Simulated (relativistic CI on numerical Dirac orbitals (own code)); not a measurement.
# Level scheme of Ts⁴²⁺

These numbers are calculated, not measured: Dirac-Coulomb-Breit CI, orbitals from a KLI potential per configuration, model QED, unscaled Slater integrals (own radial code, finite nucleus).

CI space (outside the closed core [Kr] 4d10): 4f¹⁴5s²5p⁶5d⁷, 4f¹⁴5s²5p⁶5d⁶5f, 4f¹⁴5s²5p⁵5d⁸, 4f¹⁴5s²5p⁴5d⁹, 4f¹⁴5s²5p⁶5d⁶5g, 4f¹⁴5s²5p⁶5d⁶6s, 4f¹⁴5s5p⁶5d⁸, 4f¹⁴5s²5p⁶5d⁵5f6s, 4f¹⁴5s²5p⁶5d⁵6s², 4f¹⁴5s²5p⁶5d⁶6p, 4f¹⁴5s²5p⁶5d⁵5g6s, 4f¹⁴5p⁶5d⁹, 4f¹⁴5s5p⁵5d⁹, 4f¹³5s²5p⁶5d⁸, 4f¹⁴5p⁶5d⁸6s. Levels of other configurations are missing.

The lowest level is 4f¹⁴5s²5p⁶5d⁷ ⁴F9/2, with 53 % of that term; Hund's rules for 4f¹⁴5s²5p⁶5d⁷ give ⁴F with J = 9/2, in agreement.

| No. | Configuration | Term | J | E (eV) | % | Next component (%) | Lifetime (s) | jj configuration (%) |
| --- | --- | --- | --- | --- | --- | --- | --- | --- |
| 1 | 4f¹⁴5s²5p⁶5d⁷ | ⁴F | 9/2 | 0.000 | 53 | 39 ²G |  | 5d5/2^3 (100) |
| 2 | 4f¹⁴5s²5p⁶5d⁷ | ²P | 3/2 | 3.945 | 49 | 29 ²D |  | 5d5/2^3 (100) |
| 3 | 4f¹⁴5s²5p⁶5d⁷ | ²D | 5/2 | 6.877 | 52 | 22 ⁴P | 6.74e-01 | 5d5/2^3 (99) |
| 4 | 4f¹⁴5s²5p⁶5d⁷ | ⁴F | 7/2 | 48.887 | 82 | 17 ²G | 6.38e-07 | 5d3/2^3 5d5/2^4 (100) |
| 5 | 4f¹⁴5s²5p⁶5d⁷ | ⁴F | 9/2 | 51.475 | 40 | 37 ²H | 1.15e-06 | 5d3/2^3 5d5/2^4 (100) |
| 6 | 4f¹⁴5s²5p⁶5d⁷ | ⁴P | 3/2 | 52.048 | 38 | 32 ²D | 6.80e-07 | 5d3/2^3 5d5/2^4 (100) |
| 7 | 4f¹⁴5s²5p⁶5d⁷ | ⁴P | 5/2 | 52.947 | 56 | 21 ²D | 1.15e-06 | 5d3/2^3 5d5/2^4 (99) |
| 8 | 4f¹⁴5s²5p⁶5d⁷ | ²P | 1/2 | 53.257 | 51 | 49 ⁴P | 9.53e-07 | 5d3/2^3 5d5/2^4 (100) |
| 9 | 4f¹⁴5s²5p⁶5d⁷ | ²H | 11/2 | 54.797 | 100 |  | 1.28e-05 | 5d3/2^3 5d5/2^4 (100) |
| 10 | 4f¹⁴5s²5p⁶5d⁷ | ²F | 7/2 | 56.871 | 62 | 36 ²G | 5.25e-06 | 5d3/2^3 5d5/2^4 (99) |
| 11 | 4f¹⁴5s²5p⁶5d⁷ | ²F | 5/2 | 57.692 | 55 | 35 ²D | 2.62e-06 | 5d3/2^3 5d5/2^4 (99) |
| 12 | 4f¹⁴5s²5p⁶5d⁷ | ²D | 3/2 | 64.195 | 89 | 7 ²P | 2.00e-06 | 5d3/2^3 5d5/2^4 (99) |
| 13 | 4f¹⁴5s²5p⁶5d⁷ | ⁴F | 5/2 | 100.334 | 69 | 27 ²D | 3.60e-07 | 5d3/2^2 5d5/2^5 (100) |
| 14 | 4f¹⁴5s²5p⁶5d⁷ | ⁴P | 3/2 | 101.664 | 37 | 36 ⁴F | 4.23e-07 | 5d3/2^2 5d5/2^5 (100) |
| 15 | 4f¹⁴5s²5p⁶5d⁷ | ⁴P | 1/2 | 103.725 | 51 | 49 ²P | 5.56e-07 | 5d3/2^2 5d5/2^5 (100) |
| 16 | 4f¹⁴5s²5p⁶5d⁷ | ²H | 9/2 | 104.099 | 55 | 38 ²G | 6.80e-07 | 5d3/2^2 5d5/2^5 (100) |
| 17 | 4f¹⁴5s²5p⁶5d⁷ | ²G | 7/2 | 104.637 | 48 | 37 ²F | 6.72e-07 | 5d3/2^2 5d5/2^5 (99) |
| 18 | 4f¹⁴5s²5p⁶5d⁷ | ²D | 5/2 | 113.084 | 64 | 23 ²F | 5.63e-07 | 5d3/2^2 5d5/2^5 (99) |
| 19 | 4f¹⁴5s²5p⁶5d⁷ | ²D | 3/2 | 154.438 | 49 | 29 ⁴F | 2.77e-07 | 5d3/2 5d5/2^6 (100) |
| 20 | 4f¹⁴5s²5p⁶5d⁶5f | ⁴G° | 9/2 | 223.472 | 21 | 18 ²H° | 3.14e-10 | 5d5/2^2 5f5/2 (96) |
| 21 | 4f¹⁴5s²5p⁶5d⁶5f | ⁴F° | 7/2 | 225.289 | 19 | 15 ²F° | 3.11e-10 | 5d5/2^2 5f5/2 (93) |
| 22 | 4f¹⁴5s²5p⁶5d⁶5f | ⁴H° | 11/2 | 226.137 | 21 | 17 ²H° | 4.10e-09 | 5d5/2^2 5f5/2 (94) |
| 23 | 4f¹⁴5s²5p⁶5d⁶5f | ⁴D° | 5/2 | 227.017 | 19 | 17 ⁴F° | 4.45e-10 | 5d5/2^2 5f5/2 (95) |
| 24 | 4f¹⁴5s²5p⁶5d⁶5f | ⁴D° | 1/2 | 227.515 | 52 | 28 ²P° | 7.92e-10 | 5d5/2^2 5f5/2 (94) |
| 25 | 4f¹⁴5s²5p⁶5d⁶5f | ⁴D° | 3/2 | 227.754 | 27 | 20 ²D° | 9.21e-10 | 5d5/2^2 5f5/2 (97) |
| 26 | 4f¹⁴5s²5p⁶5d⁶5f | ²F° | 5/2 | 229.070 | 23 | 22 ⁴F° | 4.08e-10 | 5d5/2^2 5f5/2 (97) |
| 27 | 4f¹⁴5s²5p⁶5d⁶5f | ⁴P° | 3/2 | 229.143 | 17 | 14 ²P° | 3.13e-10 | 5d5/2^2 5f5/2 (91) |
| 28 | 4f¹⁴5s²5p⁶5d⁶5f | ²I° | 13/2 | 229.677 | 22 | 20 ⁴H° | 5.94e-08 | 5d5/2^2 5f5/2 (95) |
| 29 | 4f¹⁴5s²5p⁶5d⁶5f | ²H° | 9/2 | 231.439 | 22 | 22 ²G° | 1.00e-09 | 5d5/2^2 5f5/2 (97) |
| 30 | 4f¹⁴5s²5p⁶5d⁶5f | ²G° | 7/2 | 232.612 | 21 | 19 ⁴F° | 1.27e-09 | 5d5/2^2 5f5/2 (93) |
| 31 | 4f¹⁴5s²5p⁵5d⁸ | ⁴G° | 11/2 | 233.977 | 78 | 12 ²H° | 5.32e-11 | 5p3/2^3 5d5/2^4 (89) |
| 32 | 4f¹⁴5s²5p⁵5d⁸ | ⁴F° | 9/2 | 234.499 | 35 | 22 ²G° | 3.23e-11 | 5p3/2^3 5d5/2^4 (61) |
| 33 | 4f¹⁴5s²5p⁵5d⁸ | ²D° | 5/2 | 235.302 | 44 | 14 ²F° | 3.64e-11 | 5p3/2^3 5d5/2^4 (79) |
| 34 | 4f¹⁴5s²5p⁵5d⁸ | ²P° | 1/2 | 235.839 | 30 | 19 4f¹⁴5s²5p⁶5d⁶5f ²P° | 2.27e-11 | 5p3/2^3 5d5/2^4 (54) |
| 35 | 4f¹⁴5s²5p⁵5d⁸ | ²F° | 7/2 | 236.984 | 34 | 29 ⁴D° | 5.02e-11 | 5p3/2^3 5d5/2^4 (67) |
| 36 | 4f¹⁴5s²5p⁶5d⁶5f | ²F° | 5/2 | 239.201 | 32 | 25 ⁴G° | 8.45e-11 | 5d5/2^2 5f5/2 (91) |
| 37 | 4f¹⁴5s²5p⁶5d⁶5f | ⁴H° | 13/2 | 240.215 | 38 | 25 ²I° | 1.03e-06 | 5d5/2^2 5f7/2 (94) |
| 38 | 4f¹⁴5s²5p⁵5d⁸ | ²F° | 7/2 | 240.728 | 20 | 18 4f¹⁴5s²5p⁶5d⁶5f ²F° | 5.11e-11 | 5d5/2^2 5f7/2 (58) |
| 39 | 4f¹⁴5s²5p⁶5d⁶5f | ²D° | 3/2 | 241.522 | 25 | 17 ²P° | 5.78e-11 | 5d5/2^2 5f7/2 (71) |
| 40 | 4f¹⁴5s²5p⁶5d⁶5f | ⁴I° | 15/2 | 241.781 | 43 | 25 ⁶H° | 8.21e-05 | 5d5/2^2 5f7/2 (99) |
| 41 | 4f¹⁴5s²5p⁶5d⁶5f | ⁴G° | 11/2 | 245.458 | 35 | 22 ²H° | 4.80e-10 | 5d5/2^2 5f7/2 (92) |
| 42 | 4f¹⁴5s²5p⁶5d⁶5f | ⁴F° | 9/2 | 245.922 | 31 | 27 ²G° | 9.24e-10 | 5d5/2^2 5f7/2 (97) |
| 43 | 4f¹⁴5s²5p⁵5d⁸ | ²D° | 5/2 | 247.811 | 33 | 12 4f¹⁴5s²5p⁶5d⁶5f ²D° | 4.32e-11 | 5p3/2^3 5d5/2^4 (58) |
| 44 | 4f¹⁴5s²5p⁵5d⁸ | ⁴D° | 7/2 | 249.049 | 26 | 21 ²F° | 1.39e-12 | 5p3/2^3 5d5/2^4 (53) |
| 45 | 4f¹⁴5s²5p⁵5d⁸ | ²P° | 3/2 | 250.321 | 45 | 12 ⁴D° | 4.58e-11 | 5p3/2^3 5d5/2^4 (75) |

Energies count from the lowest computed level; ° marks odd parity; lifetimes are radiative, by E1, M1, E2, M2, E3 decay to levels of this space only; some are left blank where a channel outside the calculation adds to the decay or the decay crosses a small, uncertain gap. Filled j subshells are mostly left out of the jj labels.

The mean weight of the leading LS term, summed over parents, in these 45 levels is 43 %, and that of the leading jj configuration (from the same eigenvectors) 90 %, so jj coupling describes them better and the LS labels are nominal.

At this charge energies of transitions that change n are usually good to better than 1 %, and those within a shell (Δn = 0) to a few per cent.

LS names give the leading component of a level, which can be under half, so a name can repeat, a term be missing and a line seem to break the LS rules.

The calculation behind this needed 4.1 s (wall time) on one thread (processor not recorded).
